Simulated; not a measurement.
Results of a calculation; reference values are marked as such.
Question: All-electron atom: Am XI in [Hg] 5f3 6p2. Code: a radial shooting solver on a logarithmic mesh with Libxc functionals. Model: scalar-relativistic Kohn-Sham, PBEsol, spin-polarised, spherical densities, finite nucleus; open shells are filled with parallel spins first (spin-orbit coupling, left out, can overturn this in heavy ions); Fermi nuclear charge, rms radius 5.9048 fm. Some entries of the table are withheld. Estimate them.

| orbital | occ. | eigenvalue (Ry) | <1/r> (bohr^-1) | <r> (bohr) |
|---|---|---|---|---|
| 1s up | 1 | -9225.283 | 129.9 | 0.01302 |
| 1s down | 1 | -9225.273 | 129.9 | 0.01302 |
| 2s up | 1 | -1755.840 | 30.66 | 0.05461 |
| 2s down | 1 | -1755.834 | 30.66 | 0.05461 |
| 2p up | 3 | -1445.207 | 25.17 | 0.05132 |
| 2p down | 3 | -1445.198 | 25.17 | 0.05132 |
| 3s up | 1 | -456.4712 | 11.27 | 0.1410 |
| 3s down | 1 | -456.4308 | 11.27 | 0.1410 |
| 3p up | 3 | -370.8635 | 9.736 | 0.1459 |
| 3p down | 3 | -370.8211 | 9.737 | 0.1459 |
| 3d up | 5 | -299.9310 | 8.999 | 0.1329 |
| 3d down | 5 | -299.8963 | 9.000 | 0.1329 |
| 4s up | 1 | -126.8449 | 4.933 | 0.3041 |
| 4s down | 1 | -126.8125 | 4.933 | 0.3041 |
| 4p up | 3 | -98.88528 | 4.306 | 0.3288 |
| 4p down | 3 | -98.85515 | 4.306 | 0.3288 |
| 4d up | 5 | -71.93354 | 3.890 | 0.3404 |
| 4d down | 5 | -71.90033 | 3.890 | 0.3404 |
| 4f up | 7 | -43.84495 | 3.552 | 0.3334 |
| 4f down | 7 | -43.79991 | 3.552 | 0.3333 |
| 5s up | 1 | -37.20756 | 2.258 | 0.6242 |
| 5s down | 1 | -37.07354 | 2.263 | 0.6232 |
| 5p up | 3 | -28.34666 | 1.947 | 0.7014 |
| 5p down | 3 | -28.18104 | 1.952 | 0.6996 |
| 5d up | 5 | -19.27575 | 1.645 | 0.8060 |
| 5d down | 5 | -19.06908 | 1.653 | 0.8022 |
| 6s up | 1 | -13.85914 | 1.064 | 1.257 |
| 6s down | 1 | -13.52124 | 1.066 | 1.256 |
| 6p up | 2 | -11.17777 | 0.9152 | 1.438 |
| 6p down | 0 | -10.84361 | 0.9103 | 1.445 |
| 5f up | 3 | -10.70114 | 1.239 | (1) |
| 5f down | 0 | -10.42596 | 1.251 | (2) |

Answer: 
(1) 5f up <r> (bohr): 1.034
(2) 5f down <r> (bohr): 1.027

The run behind this took 0.29 s on one thread (processor not recorded).
